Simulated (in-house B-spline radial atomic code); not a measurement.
Whole-atom quantities along the 80-electron series, configuration [Xe] 4f14 5d10 6s2. Breit and QED terms are first order and not part of the total energy; the density at the nucleus is averaged over the nuclear charge. Computed with an all-electron radial atomic-structure program (B-spline basis): Dirac-Hartree-Fock, average of the configuration, finite nuclei.

| ion | Z | E/Z² (Eh) | Σ<r²> (bohr²) | n(0)/Z³ (bohr⁻³) | Lamb diamagnetic shielding (ppm) | repulsion over attraction | Breit energy (eV) | self-energy (eV) | vacuum polarisation (eV) | Dirac less non-relativistic energy (Eh) |
| --- | --- | --- | --- | --- | --- | --- | --- | --- | --- | --- |
| Hg | 80 | -3.0701 | 62.178 | 4.1094 | 10998.2 | 0.14671 | 603.23 | 516.95 | -101.64 | -1239.88 |
| Tl+ | 81 | -3.0902 | 52.428 | 4.2881 | 11220.5 | 0.14568 | 630.34 | 543.25 | -108.4 | -1313.02 |
| Pb2+ | 82 | -3.1102 | 46.046 | 4.4719 | 11444.6 | 0.14458 | 658.37 | 570.71 | -115.57 | -1389.71 |
| Bi3+ | 83 | -3.1302 | 41.302 | 4.6678 | 11670.9 | 0.14341 | 687.35 | 599.39 | -123.2 | -1470.11 |
| Po4+ | 84 | -3.1502 | 37.547 | 4.8661 | 11899.5 | 0.1422 | 717.3 | 629.34 | -131.29 | -1554.34 |
| At5+ | 85 | -3.1702 | 34.456 | 5.1031 | 12131 | 0.14095 | 748.26 | 660.59 | -139.94 | -1642.73 |
| Rn6+ | 86 | -3.1901 | 31.846 | 5.2746 | 12364.7 | 0.13969 | 780.2 | 693.2 | -148.98 | -1734.9 |
| Fr7+ | 87 | -3.2101 | 29.599 | 5.5237 | 12601.8 | 0.13839 | 813.23 | 727.26 | -158.73 | -1831.78 |
| Ra8+ | 88 | ? | ? | ? | ? | ? | ? | ? | ? | ? |
| Ac9+ | 89 | ? | ? | ? | ? | ? | ? | ? | ? | ? |
| Th10+ | 90 | -3.2701 | 24.356 | 6.3196 | 13332.6 | 0.1344 | 918.89 | 838.87 | -191.77 | -2150.24 |
| Pa11+ | 91 | -3.2902 | 22.967 | 6.6896 | 13583.9 | 0.13304 | 956.47 | 879.5 | -204.42 | -2266.86 |
| U12+ | 92 | -3.3102 | 21.71 | 6.9215 | 13837.7 | 0.13168 | 995.14 | 921.93 | -217.45 | -2387.85 |
| Np13+ | 93 | -3.3305 | 20.567 | 7.358 | 14097.3 | 0.1303 | 1035.2 | 966.39 | -231.88 | -2515.63 |
| Pu14+ | 94 | -3.3506 | 19.523 | 7.6217 | 14359.3 | 0.12893 | 1076.39 | 1012.88 | -246.65 | -2647.94 |
| Am15+ | 95 | -3.3708 | 18.565 | 8.0119 | 14626.7 | 0.12755 | 1118.99 | 1061.54 | -262.72 | -2787.03 |
| Cm16+ | 96 | ? | ? | ? | ? | ? | ? | ? | ? | ? |
| Bk17+ | 97 | -3.4117 | 16.865 | 8.9762 | 15177.4 | 0.12476 | 1208.41 | 1165.65 | -298.54 | -3085.28 |
| Cf18+ | 98 | -3.4323 | 16.108 | 9.4362 | 15459.7 | 0.12337 | 1255.22 | 1221.23 | -318.04 | -3244.17 |
| Es19+ | 99 | -3.4529 | 15.405 | 9.9492 | 15747.8 | 0.12197 | 1303.56 | 1279.33 | -338.94 | -3410.44 |
| Fm20+ | 100 | -3.4737 | 14.749 | 10.463 | 16041.4 | 0.12057 | 1353.43 | 1340.09 | -361.14 | -3583.98 |
| Md21+ | 101 | -3.4946 | 14.136 | 11.045 | 16341.4 | 0.11916 | 1404.93 | 1403.71 | -385.01 | -3765.63 |
| No22+ | 102 | -3.5157 | 13.562 | 11.668 | 16647.9 | 0.11775 | 1458.1 | 1470.38 | -410.53 | -3955.52 |

Q: Fill in the row of Ra8+.

A: E/Z² (Eh): -3.2301; Σ<r²> (bohr²): 27.636; n(0)/Z³ (bohr⁻³): 5.7764; Lamb diamagnetic shielding (ppm): 12842.1; repulsion over attraction: 0.13707; Breit energy (eV): 847.33; self-energy (eV): 762.85; vacuum polarisation (eV): -169.07; Dirac less non-relativistic energy (Eh): -1933.15.

Q: Fill in the row of Ac9+.

A: E/Z² (Eh): -3.2501; Σ<r²> (bohr²): 25.902; n(0)/Z³ (bohr⁻³): 6.0868; Lamb diamagnetic shielding (ppm): 13086; repulsion over attraction: 0.13574; Breit energy (eV): 882.57; self-energy (eV): 800.04; vacuum polarisation (eV): -180.18; Dirac less non-relativistic energy (Eh): -2039.51.

Q: Fill in the row of Cm16+.

A: E/Z² (Eh): -3.3913; Σ<r²> (bohr²): 17.682; n(0)/Z³ (bohr⁻³): 8.5173; Lamb diamagnetic shielding (ppm): 14900; repulsion over attraction: 0.12615; Breit energy (eV): 1163.02; self-energy (eV): 1112.46; vacuum polarisation (eV): -280.18; Dirac less non-relativistic energy (Eh): -2933.1.

Q: With what power of Z does the column «Breit energy (eV)» change over this range?

A: A fit of the logarithm of its size against log Z from Z = 80 to 102 has slope 3.63.

Timing: 46 timed runs behind this took 0.07 to 2.4 s of wall time each (median 0.61 s), on one thread (processor not recorded).
